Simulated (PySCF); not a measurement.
## Radon: a sound run and one with changed settings

Sound run: Rn [Rn], Rn⁺ [Xe] 4f14 5d10 6s2 6p5. All numbers are calculated (PySCF 2.14, a scalar-relativistic core potential, in cc-pVTZ-PP with ECP60MDF (5s4p3d1f, 39 functions)). In the sound run the correlated levels freeze 5s2 5p6 5d10 outside the core potential. The sound run starts from symmetry-adapted Hartree-Fock orbitals and uses a fine grid where one is needed.

Changed run: initial guess minao, at most 50 SCF cycles.

```csv
species,method,sound run (hartree),changed run (hartree),converged
Rn,UHF,-287.54278,-287.54278,yes
Rn,M06-2X,-288.58706,-288.58706,yes
Rn,CCSD(T),-287.68635,-287.68635,yes
Rn⁺,r2SCAN,-288.38625,-288.38625,yes
Rn⁺,MP2,-287.24371,-287.24371,yes
```

Here the plain start reaches the same solutions.

Time and hardware: 20 of the runs behind this (PySCF) needed 0.01 to 1.8 s of wall time each (median 0.3 s), on one thread of Arm Neoverse V1. The hosts were shared with other jobs. Work shared with other runs, such as the integrals, isn't counted.
